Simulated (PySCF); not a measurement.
HFSi, charge -1, doublet, geometry from GFN2-xTB (a state made from the parent by changing its charge; the spin is typed, not shown lowest) (a gas-phase anion, which may not be bound at this level). Base run: CASSCF(5,7)/6-31G* in PySCF.

Here is a job for PySCF.
```python
from pyscf import gto, scf, mcscf
import numpy

mol = gto.Mole()
mol.atom = '''
    Si   -0.233021   -0.396633    0.507668
    H    -0.995402   -1.223252   -0.599320
    F     0.473077    0.752901   -0.723115
'''
mol.basis = '6-31g*'
mol.charge = -1
mol.spin = 1
mol.verbose = 4
mol.build()

mf = scf.ROHF(mol)
mf.kernel()
mc = mcscf.CASSCF(mf, 7, 5)
mc.fix_spin_(ss=0.75)
mc.kernel()
occ = numpy.linalg.eigvalsh(mc.fcisolver.make_rdm1(mc.ci, mc.ncas, mc.nelecas))[::-1]
ss = mc.fcisolver.spin_square(mc.ci, mc.ncas, mc.nelecas)[0]
print('natural occupations', occ.round(4), ' <S^2>', round(ss, 4))
```

The base run was repeated with changes; each row names its change, and settings that it needs were set with it.

```
change                                            ΔE vs base (mEh)                 natural occupations  <S^2> of the state  core-seconds (rough)        outcome
------------------------------------------------  ----------------  ----------------------------------  ------------------  --------------------  -------------
base                                                         0.000  1.98 1.95 1.00 0.04 0.02 0.01 0.01                0.75                     5      converged
active space = 9 electrons, 8 orbitals                           -                                   -                   -                     -  not converged
state_average = 2 states                                     7.898                                   -                   -                     8      converged
active space = 7 electrons, 8 orbitals                           -                                   -                   -                     -  not converged
orbitals = fixed (CASCI); correction = SC-NEVPT2            -219.8  1.99 1.97 1.00 0.02 0.01 0.01 0.00                0.75                     1      converged
solver = newton                                              1.724  1.98 1.95 1.00 0.04 0.02 0.01 0.01                0.75                     2      converged
active space = 7 electrons, 6 orbitals                       5.038       2.00 1.98 1.98 1.00 0.02 0.02                0.75                     5      converged
orbitals = fixed (CASCI)                                       ___  1.99 1.97 1.00 0.02 0.01 0.01 0.00                0.75                   0.5      converged
fix_spin_ = off                                              0.000  1.98 1.95 1.00 0.04 0.02 0.01 0.01                0.75                     5      converged
active space = 9 electrons, 9 orbitals                           -                                   -                   -                     -  not converged
correction = SC-NEVPT2                                         ___  1.98 1.95 1.00 0.04 0.02 0.01 0.01                0.75                     7      converged
```

Question: What belongs in the gaps?

Answer: 
- orbitals = fixed (CASCI), ΔE vs base (mEh): 25.545
- correction = SC-NEVPT2, ΔE vs base (mEh): -218.2

Active orbitals are taken around the Fermi level unless the row says otherwise; CASSCF can end in different local minima, and two programs can end on different orbitals. State-averaged rows give the lowest state.

Open shells are given as the SCF converged; they aren't shown to be the lowest states, and a large step between rows can be another state.

A gas-phase anion may not be bound at this level; its values then depend on the basis.
